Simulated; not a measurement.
The bohrium ion Bh2+ inside a hard spherical wall (all orbitals vanish at R), configuration held at [Rn] 5f14 6d4 7s1 and not refilled when levels cross. Method: scalar-relativistic Kohn-Sham, PBE, spin-polarised, spherical densities, point nucleus; open shells are filled with parallel spins first (spin-orbit coupling, left out, can overturn this in heavy ions); computed with a radial shooting solver on a logarithmic mesh with Libxc functionals. Eigenvalues in eV for spin up, with the zero of energy where the potential of the charges vanishes at infinity; a dash marks a level that is unbound or too diffuse for the functional's potential to be trusted. A positive occupied level is held by the wall or, in an anion where self-interaction has pushed it up, behind a barrier. The pressure on the wall is -dE/dV.

| R (bohr) | E (hartree) | kinetic (hartree) | e(6p) | e(5f) | e(7s) | e(6d) | e(7p, empty) | e(7d, empty) | pressure (GPa) |
|---|---|---|---|---|---|---|---|---|---|
| free | -41568.2926 | 53654.987 | -63.013 | -54.929 | -24.003 | -22.758 | -14.225 | - | 0 |
| 15 | -41568.2926 | 53654.987 | -63.013 | -54.929 | -24.003 | -22.758 | -14.225 | - | < 0.0001 |
| 8 | -41568.2925 | 53654.988 | -63.009 | -54.925 | -24.000 | -22.755 | -14.186 | -6.136 | 0.00466 |
| 7 | -41568.2921 | 53654.995 | -62.990 | -54.905 | -23.981 | -22.738 | -14.054 | -5.138 | 0.0525 |
| 6 | -41568.2884 | 53655.038 | -62.879 | -54.785 | -23.864 | -22.638 | -13.541 | -2.847 | 0.555 |
| 5 | -41568.2619 | 53655.274 | -62.366 | -54.220 | -23.223 | -22.148 | -11.681 | 2.592 | 5.55 |
| 4 | -41568.0863 | 53656.434 | -60.449 | -52.038 | -20.063 | -20.064 | -4.892 | 16.722 | 56.9 |
| 3 | -41566.8492 | 53662.906 | -53.797 | -44.269 | -3.934 | -10.968 | 22.762 | 60.125 | 771 |
| 2.5 | -41564.0204 | 53676.445 | -43.876 | -33.468 | 24.582 | 3.934 | 64.970 | 116.80 | 3680 |
| 2 | -41553.5196 | 53722.787 | -15.580 | -7.446 | 105.15 | 45.407 | 171.35 | 246.88 | 23200 |
| 1.5 | -41503.5487 | 53919.235 | 92.607 | 68.140 | 372.30 | 190.93 | 492.64 | 609.29 | 220000 |

Run times: 11 timed runs behind this took 0.35 to 0.41 s of wall time each (median 0.39 s), on one thread (processor not recorded).
